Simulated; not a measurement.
Input (MP2/def2-TZVP):

Input:
```yaml
crystal:
  periodic: [false, false, false]
  atoms:
    - {symbol: Si, position_ang: [-0.24675166, -0.31480560, 0.45207189]}
    - {symbol: H, position_ang: [-0.98134586, -1.21116338, -0.55911929]}
    - {symbol: F, position_ang: [0.49287435, 0.62427130, -0.64109857]}
basis:
  gaussian:
    orbitals: def2-TZVP
magnetization: {spin_polarized: false}
correlation: {method: mp2, electrons: outside_noble_gas}
relax: {f_tol: 0.003, max_steps: 100}
```

End of the output:

```
reference -10585.47576820 eV, -389.0090593882 hartree; 6, 6 occupied and 62, 62 virtual orbitals, 517 factors
densities: 0.09 GiB planned
second order -9.47443384 eV of doubles, -0.00000000 eV of singles
the calculation of the forces begins
mean field evaluation 32: about -10585.4747 eV, gradient 3.3e-2 eV
relax step   3: F+E_penalty+E_count = -10594.95020204 eV  Δ(F+E_penalty+E_count) = -2.148e-4 eV  max|allowed force component| = 1.703e-2 eV/Å  Δτ_max = 0.0043 Å  (28 SCF iters, accepted)
these checks for a lower state are left out or cut short: starts, cluster_reference, orbital_swaps, neighbouring_geometries, increment
integrals: 0.02 GiB planned
517 factors; integrals over basis functions are off by at most 3.2e-4 eV
mean field: 0.10 GiB planned
mean field -10585.47620267 eV, -389.0090753545 hartree, gradient 2.9e-6 eV, S^2 0.000000; 0 other end points of the search recorded, 0 dependent functions left out; unrestricted orbitals would lower it
6 core orbitals not correlated
reference -10585.47620267 eV, -389.0090753545 hartree; 6, 6 occupied and 62, 62 virtual orbitals, 517 factors
densities: 0.09 GiB planned
second order -9.47401431 eV of doubles, -0.00000000 eV of singles
the calculation of the forces begins
relax step   4: F+E_penalty+E_count = -10594.95021697 eV  Δ(F+E_penalty+E_count) = -1.493e-5 eV  max|allowed force component| = 4.951e-3 eV/Å  Δτ_max = 0.0008 Å  (27 SCF iters, accepted)
these checks for a lower state are left out or cut short: starts, cluster_reference, orbital_swaps, neighbouring_geometries, increment
integrals: 0.02 GiB planned
517 factors; integrals over basis functions are off by at most 3.2e-4 eV
mean field: 0.10 GiB planned
mean field -10585.47636243 eV, -389.0090812259 hartree, gradient 8.5e-6 eV, S^2 0.000000; 0 other end points of the search recorded, 0 dependent functions left out; unrestricted orbitals would lower it
6 core orbitals not correlated
reference -10585.47636243 eV, -389.0090812259 hartree; 6, 6 occupied and 62, 62 virtual orbitals, 517 factors
densities: 0.09 GiB planned
second order -9.47385542 eV of doubles, -0.00000000 eV of singles
the calculation of the forces begins
relax step   5: F+E_penalty+E_count = -10594.95021786 eV  Δ(F+E_penalty+E_count) = -8.841e-7 eV  max|allowed force component| = 4.146e-5 eV/Å  Δτ_max = 0.0002 Å  (23 SCF iters, accepted)
these checks for a lower state are left out or cut short: cluster_reference
integrals: 0.02 GiB planned
517 factors; integrals over basis functions are off by at most 3.2e-4 eV
mean field: 0.10 GiB planned
mean field -10585.47636243 eV, -389.0090812259 hartree, gradient 8.5e-6 eV, S^2 0.000000; 1 other end points of the search recorded, 0 dependent functions left out; unrestricted orbitals would lower it
6 core orbitals not correlated
reference -10585.47636243 eV, -389.0090812259 hartree; 6, 6 occupied and 62, 62 virtual orbitals, 517 factors
densities: 0.09 GiB planned
second order -9.47385542 eV of doubles, -0.00000000 eV of singles
the calculation of the forces begins
mean field evaluation 64: about -10585.4753 eV, gradient 3.3e-2 eV
Total energy: -10594.95021786 eV, -389.3572389911 hartree
Atom 0 at    -0.248930    -0.317408     0.445823 Å, force    -0.000010    -0.000012    -0.000041 eV/Å
Atom 1 at    -0.977644    -1.206637    -0.554596 Å, force     0.000017     0.000021     0.000028 eV/Å
Atom 2 at     0.491352     0.622347    -0.639373 Å, force    -0.000007    -0.000009     0.000014 eV/Å
Dipole moment:    -0.114118    -0.143654     0.097210 e Å
Checks for a lower state left out: cluster_reference
```
